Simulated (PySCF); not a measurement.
Isomers of C3H9FO2Si2.

All values: PBE0/pcSseg-1 (PySCF) at GFN2-xTB geometries, gas phase, one conformer each.

Question: Rank by dipole moment, highest first.
A. `[O:1]=[C:2]([OH:3])[Si@@H:4]([SiH3:5])[CH2:6][CH2:7][F:8]` with O1–C2–O3–H -1°, O1–C2–Si4–Si5 -103°, C2–Si4–C6–C7 -64°, Si4–C6–C7–F8 -58°
B. `[F:1]/[CH:2]=[CH:3]\[O:4][SiH2:5][O:6][CH2:7][SiH3:8]` with C2–C3–O4–Si5 0°, C3–O4–Si5–O6 180°, O4–Si5–O6–C7 179°, Si5–O6–C7–Si8 -173°
C. `[CH3:1][O:2][C:3](=[O:4])[Si@H:5]([F:6])[SiH2:7][CH3:8]` with C1–O2–C3–O4 1°, O2–C3–Si5–F6 -7°, C3–Si5–Si7–C8 -59°
D. `[F:1]/[CH:2]=[CH:3]\[O:4][SiH2:5][CH2:6][O:7][SiH3:8]` with C2–C3–O4–Si5 1°, C3–O4–Si5–C6 180°, O4–Si5–C6–O7 172°, Si5–C6–O7–Si8 61°

Answer: D (1.95 D), A (1.59 D), C (0.76 D), B (0.36 D).

Question: Rank by HOMO energy, highest first.
A. `[F:1]/[CH:2]=[CH:3]\[O:4][SiH2:5][CH2:6][O:7][SiH3:8]` with C2–C3–O4–Si5 1°, C3–O4–Si5–C6 180°, O4–Si5–C6–O7 172°, Si5–C6–O7–Si8 61°
B. `[CH3:1][O:2][C:3](=[O:4])[Si@H:5]([F:6])[SiH2:7][CH3:8]` with C1–O2–C3–O4 1°, O2–C3–Si5–F6 -7°, C3–Si5–Si7–C8 -59°
C. `[F:1]/[CH:2]=[CH:3]\[O:4][SiH2:5][O:6][CH2:7][SiH3:8]` with C2–C3–O4–Si5 0°, C3–O4–Si5–O6 180°, O4–Si5–O6–C7 179°, Si5–O6–C7–Si8 -173°

Answer: C (-6.87 eV), A (-7.00 eV), B (-7.76 eV).

Question: Rank by the highest Hirshfeld charge on any atom, lowest value first.
A. `[F:1]/[CH:2]=[CH:3]\[O:4][SiH2:5][O:6][CH2:7][SiH3:8]` with C2–C3–O4–Si5 0°, C3–O4–Si5–O6 180°, O4–Si5–O6–C7 179°, Si5–O6–C7–Si8 -173°
B. `[CH3:1][O:2][C:3](=[O:4])[Si@H:5]([F:6])[SiH2:7][CH3:8]` with C1–O2–C3–O4 1°, O2–C3–Si5–F6 -7°, C3–Si5–Si7–C8 -59°
C. `[F:1]/[CH:2]=[CH:3]\[O:4][SiH2:5][CH2:6][O:7][SiH3:8]` with C2–C3–O4–Si5 1°, C3–O4–Si5–C6 180°, O4–Si5–C6–O7 172°, Si5–C6–O7–Si8 61°
D. `[O:1]=[C:2]([OH:3])[Si@@H:4]([SiH3:5])[CH2:6][CH2:7][F:8]` with O1–C2–O3–H -1°, O1–C2–Si4–Si5 -103°, C2–Si4–C6–C7 -64°, Si4–C6–C7–F8 -58°

Answer: D (+0.271 e), B (+0.351 e), C (+0.386 e), A (+0.432 e).

All values together:

```
                  SMILES  μ (D)  HOMO (eV)  LUMO (eV)  lowest IAO charge (e)  highest IAO charge (e)  lowest Hirshfeld charge (e)  highest Hirshfeld charge (e)
O=C(O)[Si@@H]([SiH3])CCF   1.59      -7.79      -0.71             -0.540 (C)             +0.552 (Si)                   -0.255 (O)                   +0.271 (Si)
 COC(=O)[Si@H](F)[SiH2]C   0.76      -7.76      -0.76             -0.705 (C)             +0.896 (Si)                   -0.256 (O)                   +0.351 (Si)
   F/C=C\O[SiH2]CO[SiH3]   1.95      -7.00      -0.15             -0.641 (O)             +0.989 (Si)                   -0.229 (O)                   +0.386 (Si)
   F/C=C\O[SiH2]OC[SiH3]   0.36      -6.87       0.47             -0.646 (O)             +1.225 (Si)                   -0.224 (O)                   +0.432 (Si)
```

Conformers: `[O:1]=[C:2]([OH:3])[Si@@H:4]([SiH3:5])[CH2:6][CH2:7][F:8]` with O1–C2–O3–H -1°, O1–C2–Si4–Si5 -103°, C2–Si4–C6–C7 -64°, Si4–C6–C7–F8 -58°; `[CH3:1][O:2][C:3](=[O:4])[Si@H:5]([F:6])[SiH2:7][CH3:8]` with C1–O2–C3–O4 1°, O2–C3–Si5–F6 -7°, C3–Si5–Si7–C8 -59°; `[F:1]/[CH:2]=[CH:3]\[O:4][SiH2:5][CH2:6][O:7][SiH3:8]` with C2–C3–O4–Si5 1°, C3–O4–Si5–C6 180°, O4–Si5–C6–O7 172°, Si5–C6–O7–Si8 61°; `[F:1]/[CH:2]=[CH:3]\[O:4][SiH2:5][O:6][CH2:7][SiH3:8]` with C2–C3–O4–Si5 0°, C3–O4–Si5–O6 180°, O4–Si5–O6–C7 179°, Si5–O6–C7–Si8 -173°.

Timing: 4 timed runs behind this (PBE0/pcSseg-1 NMR shielding; inputs of 17 atoms) took 25 to 73 s of wall time each, on one thread of various AMD EPYC and Arm Neoverse processors. The hosts were shared with other jobs, which can slow a run.
